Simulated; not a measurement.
Calculated with an electronic-structure code (gas phase, PBE0-D4/def2-TZVP geometries, no zero-point term in ΔE). CCSD(T)/CBS is the MP2 limit (def2-TZVPP, def2-QZVPP) plus CCSD(T) − MP2 in def2-TZVPP, frozen cores. This one scheme is used for every species. Functionals use def2-TZVPP. B3LYP here is the variant with VWN-RPA as its local correlation; programs differ in this. Each species was taken in one conformer, which may not be the lowest.

Consider the ligand exchange at the Si–N bond: `C=N[SiH2]N` + CH₃NH₂ → `C=N[SiH2]NC` + NH₃.

```tsv
level	ΔE (kJ/mol)	difference from CCSD(T)/CBS
PBE0-D4	-3.7	0.4
B3LYP-D4	-4.4	-0.3
ωB97X-V	-2.7	1.4
B2PLYP	-1.4	2.7
PBE0	-0.5	3.6
MP2/def2-TZVPP	-5.2	-1.1
SCS-MP2/def2-TZVPP	-3.5	0.6
CCSD(T)/def2-TZVPP	-4.2	-0.1
HF/def2-QZVPP	3.1	7.2
SCS-MP2/def2-QZVPP	-3.4	0.7
CCSD(T)/CBS	-4.1	0
```

Largest T1 diagnostic among the species: 0.012.

In def2-TZVPP, CCSD(T) changes the Hartree–Fock value by −7.3 kJ/mol (the triples alone add −1.3 kJ/mol) and MP2 changes it by −8.4 kJ/mol. The D4 term adds −5.3 kJ/mol with B3LYP and −3.2 kJ/mol with PBE0; it sums over pairs of atoms, weighted by their polarisabilities, and B3LYP, whose exchange is more repulsive, gets the larger term.

CCSD(T)/CBS has its own doubt, a few kJ/mol and more with outer-core shells, so smaller differences from it don't rank the levels.

Wall-clock times of runs on species here (4 to 13 atoms): PBE0-D4/def2-TZVPP single point (4 runs), 0.46 to 2.6 s each; CCSD(T)/def2-TZVPP single point (4 runs), 1.6 s to 3.1 min each. They ran on 2 to 4 threads of various AMD EPYC, Arm Neoverse and Intel Xeon processors (where recorded). Some hosts were shared with other jobs. The program was a development build.
